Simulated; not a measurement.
Geometry optimisation, DFT PBE-D3(BJ), scalar-relativistic, plane waves, PAW.

input.yaml

```yaml
crystal:
  lattice:
    - [7.53, 0.0, 0.0]
    - [-3.765, 6.521171, 0.0]
    - [0.0, 0.0, 13.0]
  atoms:
    - { symbol: B, position: [0.0, 0.0, 0.07692308] }
    - { symbol: "N", position: [0.22222222, 0.11111112, 0.07692308] }
    - { symbol: B, position: [1.0e-08, 0.33333335, 0.07692308] }
    - { symbol: "N", position: [0.22222223, 0.44444446, 0.07692308] }
    - { symbol: B, position: [1.0e-08, 0.6666667, 0.07692308] }
    - { symbol: "N", position: [0.22222224, 0.77777781, 0.07692308] }
    - { symbol: B, position: [0.33333333, 0.0, 0.07692308] }
    - { symbol: "N", position: [0.55555556, 0.11111112, 0.07692308] }
    - { symbol: B, position: [0.33333334, 0.33333335, 0.07692308] }
    - { symbol: "N", position: [0.55555557, 0.44444446, 0.07692308] }
    - { symbol: B, position: [0.33333335, 0.6666667, 0.07692308] }
    - { symbol: "N", position: [0.55555557, 0.77777781, 0.07692308] }
    - { symbol: B, position: [0.66666667, 0.0, 0.07692308] }
    - { symbol: "N", position: [0.88888889, 0.11111112, 0.07692308] }
    - { symbol: B, position: [0.66666667, 0.33333335, 0.07692308] }
    - { symbol: "N", position: [0.8888889, 0.44444446, 0.07692308] }
    - { symbol: B, position: [0.66666668, 0.6666667, 0.07692308] }
    - { symbol: "N", position: [0.88888891, 0.77777781, 0.07692308] }
    - { symbol: Si, position: [0.4814815, 0.85185189, 0.19846154], spin: 1.0 }
magnetization:
  spin_polarized: true
basis:
  ecutwfc: 420.0
kpoints:
  mp_grid: { grid: [2, 2, 1] }
hamiltonian:
  xc: pbe
  dispersion: d3bj
scf:
  occupations: { method: gaussian, width: 0.02 }
  lower_state_search: "off"
relax:
  f_tol: 0.03
  max_steps: 60
  adjacent_minimum: "off"
```

Run as:

```bash
$ dft run input.yaml --threads 2 --pin off --max-ram 5120MiB --backend cpu --events-out ev --progress --plain --runs-dir out
```

Q: Where does it end, and by what steps?

A: It converged. Limits of this set-up: coarse k mesh, slab without dipole correction. After 8 steps the energy has fallen by 2.188 eV; Si19 moved furthest, 1.15 Å. Parted: B11–Si19 (2.03 → 2.70 Å), B13–Si19 (2.03 → 2.70 Å).

```csv
step,energy less start (eV),largest force component (eV/Å),accepted
0,0.0000,5.082,yes
1,-1.1180,2.968,yes
2,-1.4701,0.651,yes
3,-1.6755,1.649,yes
4,-2.0010,0.649,yes
5,-2.1512,0.242,yes
6,-2.1688,0.307,yes
7,-2.1861,0.095,yes
8,-2.1878,0.025,yes
```

```xyz
19
Lattice="7.5300 0.0000 0.0000 -3.7650 6.5212 0.0000 0.0000 0.0000 13.0000" Properties=species:S:1:pos:R:3
B -0.042 0.026 0.935
N 1.211 0.750 0.917
B -1.299 2.199 0.937
N -0.044 2.920 0.941
B -2.554 4.372 0.936
N -1.303 5.099 0.939
B 2.464 0.026 0.934
N 3.718 0.752 0.939
B 1.211 2.197 0.935
N 2.467 2.920 0.938
B -0.066 4.360 1.027
N 1.211 5.097 1.103
B 4.976 0.051 1.027
N 6.234 0.752 0.941
B 3.722 2.199 0.936
N 4.976 2.924 0.943
B 2.489 4.360 1.025
N 3.725 5.099 0.938
Si 1.206 5.100 3.290
```

Whether the end is a true minimum wasn't checked by a vibrational analysis.

Run time: 2.3 min on 2 threads of Intel(R) Xeon(R) Platinum 8488C (Sapphire Rapids), on a shared host, peak memory 1.2 GiB.
